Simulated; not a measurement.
Results of a calculation; reference values are marked as such.
All-electron atom: Yb2+ in [Xe] 4f13 5f1 (not the ground configuration).

Code: a radial shooting solver on a logarithmic mesh with Libxc functionals. Model: scalar-relativistic Kohn-Sham, PBE, spin-unpolarised, spherical densities, point nucleus.

Energy parts (eV):
part                      energy
total                 -382549.30
kinetic                416957.71
electron-nucleus      -939885.12
Hartree                148318.88
exchange-correlation    -7940.76

Orbitals (lengths in bohr, moments of r in powers of bohr):
| orbital | occ. | eigenvalue (eV) | <r> | <r^4> |
|---|---|---|---|---|
| 1s | 2 | -61273.91 | 0.01966 | 7.550e-07 |
| 2s | 2 | -10404.95 | 0.08333 | 0.0001161 |
| 2p | 6 | -9172.675 | 0.07415 | 0.00008919 |
| 3s | 2 | -2367.869 | 0.2167 | 0.004341 |
| 3p | 6 | -1996.483 | 0.2162 | 0.004612 |
| 3d | 10 | -1544.637 | 0.1961 | 0.003596 |
| 4s | 2 | -488.9625 | 0.4875 | 0.1048 |
| 4p | 6 | -366.9811 | 0.5177 | 0.1392 |
| 4d | 10 | -206.4847 | 0.5587 | 0.2143 |
| 5s | 2 | -80.4372 | 1.186 | 3.706 |
| 5p | 6 | -51.7812 | 1.391 | 7.411 |
| 4f | 13 | -30.6606 | 0.7326 | 1.375 |
| 5f | 1 | -6.2514 | 5.732 | 2008 |

The highest occupied level is 5f at -6.251 eV. The density falls to 0.001 e/bohr^3 at r = 3.58 bohr. Summed over all electrons, <r^2> = 69.15 bohr^2, which gives a Langevin (diamagnetic) susceptibility term of -54.8 x 10^-6 cm^3/mol.

Cost: the run behind this took 0.2 s of wall time on one thread (processor not recorded).
